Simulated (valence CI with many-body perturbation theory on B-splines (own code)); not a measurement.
Forbidden lines of Fr LXXIII

Method: configuration interaction combined with many-body perturbation theory (CI+MBPT): five valence electrons over a frozen Dirac-Fock core [Ne], a basis of 9 s, 9 p, 8 d, 6 f, 3 g, 1 h functions for each j, with the one-electron correlation potential Σ1, the two-electron term Σ2, the three-electron term Σ3, Breit, model QED; selected CI, second order for the rest (own B-spline code, finite nucleus).

No measured spectrum was set against this ion. As an estimate, large intervals hold to a few tenths of a per cent, small ones and those within an open d or f shell to about a per cent. Among the levels kept, up to 620 cm⁻¹ of a level comes from second order outside the variational space, and about a tenth of that is noise between levels of different J, which matters for small intervals.

Lines 1 to 17 of 17 in falling wavelength, among levels below 1597.2 eV, chosen from the decays that carry over 1 % of a level's rate. Wavelengths and rates use the calculated energies. Electric multipoles are in the length gauge, E1 and E2 with the static RPA response of the core. S is in atomic units (e²a₀⁴ for E2 and M2, e²a₀⁶ for E3), for M1 in squared Bohr magnetons. Weak lines are less certain than strong ones. Lines between different terms over intervals too small for the method are left out, as are lines whose strength nearly cancels. The highest levels of a list are the least certain.

Levels are named by their leading jj configuration (3d3/2^4 stands for four electrons in 3d with j = 3/2), which in mixed levels can hold well under half, so a name can repeat and another be missing. Letters in brackets count levels of one name in rising energy.

```
λ vac (Å)                               Upper                           Lower  Type   A (s⁻¹)  S (a.u.)
    71.71      (3s^2 3p1/2 3p3/2 3d5/2) J=9/2  (3s^2 3p1/2 3p3/2 3d3/2) J=7/2    M1  2.95e+07  4.04e+00
    16.66  (3s^2 3p1/2 3p3/2 3d5/2) J=7/2 [a]      (3s^2 3p1/2^2 3d5/2) J=5/2    M1  2.40e+09  3.29e+00
    16.32      (3s^2 3p1/2 3p3/2 3d5/2) J=9/2      (3s^2 3p1/2^2 3d5/2) J=5/2    E2  8.65e+07  8.96e-04
    16.29  (3s^2 3p1/2 3p3/2 3d3/2) J=5/2 [a]      (3s^2 3p1/2^2 3d3/2) J=3/2    M1  1.32e+09  1.27e+00
    16.20          (3s^2 3p1/2 3p3/2^2) J=3/2      (3s^2 3p1/2^2 3p3/2) J=3/2    M1  4.11e+09  2.59e+00
    16.20          (3s^2 3p1/2 3p3/2^2) J=3/2      (3s^2 3p1/2^2 3p3/2) J=3/2    E2  4.82e+07  1.92e-04
    16.19  (3s^2 3p1/2 3p3/2 3d3/2) J=1/2 [a]      (3s^2 3p1/2^2 3d3/2) J=3/2    M1  2.62e+09  8.25e-01
    16.15                (3s^2 3p3/2^3) J=3/2      (3s^2 3p1/2 3p3/2^2) J=1/2    M1  1.03e+09  6.40e-01
    15.98      (3s^2 3p1/2 3p3/2 3d3/2) J=7/2      (3s^2 3p1/2^2 3d3/2) J=3/2    E2  1.03e+08  7.65e-04
    15.92          (3s^2 3p1/2 3p3/2^2) J=5/2      (3s^2 3p1/2^2 3p3/2) J=3/2    M1  6.92e+08  6.21e-01
    15.92          (3s^2 3p1/2 3p3/2^2) J=5/2      (3s^2 3p1/2^2 3p3/2) J=3/2    E2  1.76e+08  9.64e-04
    15.75                (3s^2 3p3/2^3) J=3/2      (3s^2 3p1/2 3p3/2^2) J=5/2    M1  1.10e+09  6.36e-01
    15.75                (3s^2 3p3/2^3) J=3/2      (3s^2 3p1/2 3p3/2^2) J=5/2    E2  2.84e+08  9.84e-04
    15.53          (3s^2 3p1/2 3p3/2^2) J=1/2      (3s^2 3p1/2^2 3p3/2) J=3/2    M1  2.22e+09  6.17e-01
    15.53          (3s^2 3p1/2 3p3/2^2) J=1/2      (3s^2 3p1/2^2 3p3/2) J=3/2    E2  1.41e+08  2.28e-04
    15.48                (3s^2 3p3/2^3) J=3/2      (3s^2 3p1/2 3p3/2^2) J=3/2    M1  4.44e+09  2.44e+00
    9.574          (3s 3p1/2^2 3d3/2^2) J=5/2      (3s^2 3p1/2^2 3d3/2) J=3/2    E2  1.66e+09  7.16e-04
```

The run behind this took 2.7 min of wall time on one thread of Arm Neoverse V2. The host was shared with other jobs.
